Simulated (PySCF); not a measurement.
Intended: C₅H₇FO₂ (SMILES C=C(F)C(=O)OCC), singlet, geometry from GFN2-xTB, MP2/STO-3G (PySCF).

The PySCF input:
```python
from pyscf import gto, scf, mp

mol = gto.M(
    atom='''
C     2.81484351    0.10214238    0.20729221
C     1.57603227    0.33824942   -0.19638991
F     1.31769639    1.20613037   -1.19065490
C     0.37459893   -0.31786650    0.39606849
O     0.43945284   -1.11979645    1.29496247
O    -0.74744258    0.08674685   -0.18163158
C    -1.96191225   -0.48166286    0.31183832
C    -3.11708435    0.10709106   -0.47434626
H     2.97996800   -0.59826716    1.00475553
H     3.66018044    0.59226715   -0.24122343
H    -1.91089698   -1.57044941    0.19851780
H    -2.04567103   -0.25597186    1.38092592
H    -3.13956817    1.18668293   -0.35415745
H    -3.00546371   -0.12126394   -1.53069104
H    -4.05276683   -0.31149520   -0.11565748
''',
    basis='sto-3g',
    verbose=4,
)

mf = scf.RHF(mol)
mf.kernel()

pt = mp.MP2(mf, frozen=16)
pt.kernel()
print('E(MP2) = %.10f' % pt.e_tot)
mf.analyze()
```

Output, abridged:

```
PySCF version 2.14.0

[INPUT] verbose = 4
[INPUT] num. atoms = 15
[INPUT] num. electrons = 62
[INPUT] charge = 0
[INPUT] spin (= nelec alpha-beta = 2S) = 0
[INPUT] symmetry False subgroup None
[INPUT] Mole.unit = angstrom
[INPUT] Symbol           X                Y                Z      unit          X                Y                Z       unit  Magmom
[...]
nuclear repulsion = 375.788387549914
number of shells = 31
number of NR pGTOs = 141
number of NR cGTOs = 47
basis = sto-3g
ecp = {}

******** <class 'pyscf.scf.hf.RHF'> ********
method = RHF
initial guess = minao
damping factor = 0
level_shift factor = 0
DIIS = <class 'pyscf.scf.diis.CDIIS'>
diis_start_cycle = 1
diis_space = 8
diis_damp = 0
SCF conv_tol = 1e-09
SCF conv_tol_grad = None
SCF max_cycles = 50
direct_scf = True
direct_scf_tol = 1e-13
Set gradient conv threshold to 3.16228e-05
Initial guess from minao.
init E= -438.600234645023
[...]
cycle= 1 E= -436.527052779771  delta_E= 2.07  |g|= 0.829  |ddm|=    5
[...]
cycle= 2 E= -436.716795316406  delta_E= -0.19  |g|= 0.485  |ddm|= 1.56
[...]
cycle= 3 E= -436.775766187448  delta_E= -0.059  |g|= 0.083  |ddm|= 0.592
[...]
cycle= 4 E= -436.779177222606  delta_E= -0.00341  |g|= 0.0387  |ddm|= 0.161
[...]
cycle= 5 E= -436.779942490058  delta_E= -0.000765  |g|= 0.0116  |ddm|= 0.078
[...]
cycle= 6 E= -436.780056217422  delta_E= -0.000114  |g|= 0.0031  |ddm|= 0.038
[...]
cycle= 7 E= -436.780063232517  delta_E= -7.02e-06  |g|= 0.000895  |ddm|= 0.00958
[...]
cycle= 8 E= -436.780063741315  delta_E= -5.09e-07  |g|= 0.000213  |ddm|= 0.00284
[...]
cycle= 9 E= -436.780063766768  delta_E= -2.55e-08  |g|= 6.09e-05  |ddm|= 0.000483
[...]
cycle= 10 E= -436.780063768601  delta_E= -1.83e-09  |g|= 1.56e-05  |ddm|= 0.000124
[...]
cycle= 11 E= -436.780063768809  delta_E= -2.09e-10  |g|= 4.28e-06  |ddm|= 4.76e-05
[...]
Extra cycle  E= -436.780063768822  delta_E= -1.22e-11  |g|= 1.63e-06  |ddm|= 7.69e-06
converged SCF energy = -436.780063768822

******** <class 'pyscf.mp.mp2.RMP2'> ********
nocc = 15, nmo = 31
frozen orbitals 16
E(RMP2) = -437.008080124265  E_corr = -0.22801635544344
E(SCS-RMP2) = -437.016834182996  E_corr = -0.236770414174592
E_corr(same-spin) = -0.042518321951004
E_corr(oppo-spin) = -0.185498033492436
E(MP2) = -437.0080801243
**** SCF Summaries ****
Total Energy =                        -436.780063768821663
Nuclear Repulsion Energy =             375.788387549914034
One-electron Energy =                -1348.926447998845106
Two-electron Energy =                  536.357996680109409
Two-electron Coulomb Energy =          591.708494352978619
DFT Exchange-Correlation Energy =      -55.350497672869210
HOMO-LUMO gap [eV] =                    14.690420939563207
**** MO energy ****
[...]
 ** Mulliken pop on meta-lowdin orthogonal AOs  **
 ** Mulliken pop  **
 ** Mulliken atomic charges  **
charge of    0C =     -0.10863
charge of    1C =      0.08913
charge of    2F =     -0.08303
charge of    3C =      0.22151
charge of    4O =     -0.21929
charge of    5O =     -0.17766
charge of    6C =      0.06535
charge of    7C =     -0.10462
charge of    8H =      0.05920
charge of    9H =      0.05451
charge of   10H =      0.03557
charge of   11H =      0.03557
charge of   12H =      0.04459
charge of   13H =      0.04459
charge of   14H =      0.04323
Dipole moment(X, Y, Z, Debye): -0.70762, -0.02963, -0.04772
```

Diagnose this run.

frozen was given the number of core electrons (16), but PySCF reads it as a number of orbitals, so valence orbitals were frozen along with the 1s cores. The run ends without an error, but with the wrong result: -437.00808 Eh against -437.16610 Eh for the correct input (99.2 kcal/mol). Signs: MP2 correlation energy -0.2280 Eh in place of -0.3860 Eh. Mend: give the number of core orbitals, or none as in the mended run.
```diff
-pt = mp.MP2(mf, frozen=16)
+pt = mp.MP2(mf)
 pt.kernel()
```
